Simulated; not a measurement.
The numbers below are computed, except where a source is named.
All-electron atom: Cf II in [Rn] 5f10 7s1.

Level of theory: scalar-relativistic Kohn-Sham, r2SCAN, spin-polarised, spherical densities, finite nucleus; open shells are filled with parallel spins first (spin-orbit coupling, left out, can overturn this in heavy ions); meta-GGA in the generalised Kohn-Sham scheme; Fermi nuclear charge, rms radius 5.84 fm (estimated from 0.836 A^(1/3) + 0.57 fm) (a radial shooting solver on a logarithmic mesh with Libxc functionals).

Energy parts (eV):
total: -895709.85
kinetic: 1082819.62
electron-nucleus: -2293972.37
Hartree: 329866.45
exchange-correlation: -14423.54

Orbitals (lengths in bohr, moments of r in powers of bohr):
| orbital | occ. | eigenvalue (eV) | <r> |
|---|---|---|---|
| 1s up | 1 | -135638.7 | 0.01240 |
| 1s down | 1 | -135638.7 | 0.01240 |
| 2s up | 1 | -26039.54 | 0.05198 |
| 2s down | 1 | -26039.54 | 0.05198 |
| 2p up | 3 | -21122.28 | 0.04935 |
| 2p down | 3 | -21122.27 | 0.04935 |
| 3s up | 1 | -6726.681 | 0.1342 |
| 3s down | 1 | -6725.939 | 0.1342 |
| 3p up | 3 | -5377.550 | 0.1400 |
| 3p down | 3 | -5376.763 | 0.1400 |
| 3d up | 5 | -4314.942 | 0.1279 |
| 3d down | 5 | -4314.340 | 0.1279 |
| 4s up | 1 | -1788.650 | 0.2888 |
| 4s down | 1 | -1788.305 | 0.2888 |
| 4p up | 3 | -1347.744 | 0.3136 |
| 4p down | 3 | -1347.533 | 0.3136 |
| 4d up | 5 | -941.0380 | 0.3245 |
| 4d down | 5 | -940.7662 | 0.3245 |
| 4f up | 7 | -525.3064 | 0.3157 |
| 4f down | 7 | -524.7009 | 0.3157 |
| 5s up | 1 | -413.7797 | 0.5921 |
| 5s down | 1 | -411.7659 | 0.5907 |
| 5p up | 3 | -274.5949 | 0.6690 |
| 5p down | 3 | -271.7966 | 0.6673 |
| 5d up | 5 | -136.9097 | 0.7746 |
| 5d down | 5 | -133.5547 | 0.7732 |
| 6s up | 1 | -65.0982 | 1.303 |
| 6s down | 1 | -62.5148 | 1.317 |
| 6p up | 3 | -32.3024 | 1.645 |
| 6p down | 3 | -30.6003 | 1.660 |
| 5f up | 7 | -11.9012 | 1.174 |
| 7s up | 1 | -9.8492 | 3.580 |
| 5f down | 3 | -8.7987 | 1.212 |
| 7s down | 0 | -7.9358 | 3.722 |

The highest occupied level is 5f down at -8.799 eV. Summed over all electrons, <r^2> = 68.95 bohr^2, which gives a Langevin (diamagnetic) susceptibility term of -54.6 x 10^-6 cm^3/mol.

Time and hardware: the calculation behind this took 0.36 s of wall time on one thread (processor not recorded).
